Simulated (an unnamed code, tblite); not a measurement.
Forces on C23⁺ at its PBE-D4/def2-SVP geometry. Charge 1, multiplicity 2.

The xTB rows come from tblite. Single mean-field runs in def2-TZVP are fitted with def2-universal-jkfit. At PBE-D4/def2-TZVP the charge 1 doublet is spin-contaminated (final ⟨S²⟩ up to 1.32, 0.75 for a pure state). Another isomer (doublet) lies 1.61 eV lower at PBE0-D4/def2-TZVP; other spin states weren't run for this one.

GFN1-xTB (tblite), largest force 1.05 eV/Å:

```xyz
23
positions Å, forces eV/Å
C    -0.641   -0.397   -2.063    0.053   -0.047    0.084
C    -2.727   -2.182    0.554    0.500    0.142   -0.406
C     0.038    3.013   -1.166    0.150   -0.920    0.485
C     2.314    2.209    1.593   -0.195   -0.811   -0.193
C    -1.673   -2.570    1.253    0.405    0.413   -0.019
C    -1.012    2.525   -1.774    0.099   -0.744   -0.071
C    -3.003   -1.486   -0.513    0.521    0.322   -0.126
C     1.213    1.009   -0.581   -0.284   -0.166    0.320
C    -0.515   -2.514    1.781   -0.289    0.439   -0.482
C     1.124    2.482   -0.492   -0.394    0.691   -0.367
C     2.151    0.811    1.797   -0.015    0.116    0.451
C     1.012   -1.102    0.539   -0.160    0.279   -0.042
C    -0.376   -1.819   -1.763    0.450    0.635    0.343
C     0.551    0.096   -1.420   -0.346    0.041    0.197
C     1.504   -1.284    2.806   -0.409    0.003   -0.826
C     1.892    2.903    0.635   -0.361   -0.618   -0.525
C    -1.952    0.241   -2.069   -0.282    0.198    0.567
C     2.074   -0.154    2.814   -0.066    0.319   -0.768
C     0.491   -1.232   -0.781   -0.236   -0.193    0.082
C    -1.925    1.659   -2.057    0.727   -0.002    0.335
C     0.707   -1.829    1.770   -0.243   -0.038    0.269
C     1.617    0.221    0.582   -0.105    0.118    0.177
C    -2.864   -0.599   -1.443    0.479   -0.173    0.514
```

GFN2-xTB (tblite), largest force 1.42 eV/Å:

```
C -0.220 0.457 0.068
C 0.727 0.259 -0.557
C 0.333 -1.276 0.523
C -0.306 -0.917 -0.348
C 0.424 0.503 -0.069
C -0.086 -0.840 -0.050
C 0.620 0.272 -0.034
C -0.418 -0.222 0.189
C -0.344 0.587 -0.655
C -0.527 0.881 -0.298
C -0.021 0.127 0.568
C -0.237 0.265 -0.074
C 0.280 0.136 0.186
C -0.226 0.297 0.300
C -0.524 -0.038 -1.079
C -0.394 -0.812 -0.556
C -0.342 0.100 0.700
C -0.071 0.410 -0.976
C 0.013 -0.094 0.580
C 1.101 0.010 0.399
C -0.301 -0.012 0.431
C -0.160 0.108 0.172
C 0.678 -0.201 0.580
```

PBE-D4/def2-TZVP (unnamed code), largest force 0.87 eV/Å:

```
C 0.030 0.231 0.231
C 0.209 0.271 -0.311
C -0.266 -0.216 -0.305
C -0.479 0.210 -0.694
C 0.457 0.291 -0.056
C 0.140 -0.364 0.345
C 0.439 0.004 0.161
C 0.131 -0.012 0.085
C -0.559 0.077 -0.296
C -0.124 -0.155 0.076
C -0.026 -0.128 -0.001
C -0.004 0.054 0.002
C -0.053 -0.213 -0.093
C -0.286 -0.085 0.249
C 0.249 0.698 -0.270
C 0.083 -0.645 0.467
C -0.131 -0.248 0.395
C -0.420 -0.531 -0.232
C -0.006 0.349 0.086
C 0.498 0.336 0.033
C -0.149 0.157 -0.077
C 0.060 0.069 0.004
C 0.207 -0.148 0.201
```

Wall times with 23 atoms in the input: PBE-D4/def2-TZVP single point in the unnamed code, 13 s on one NVIDIA H100 GPU, with 2 threads of AMD EPYC 7R13. The time covers all that its run computed. The hosts and some GPUs were shared with other jobs. The unnamed code was a development build.
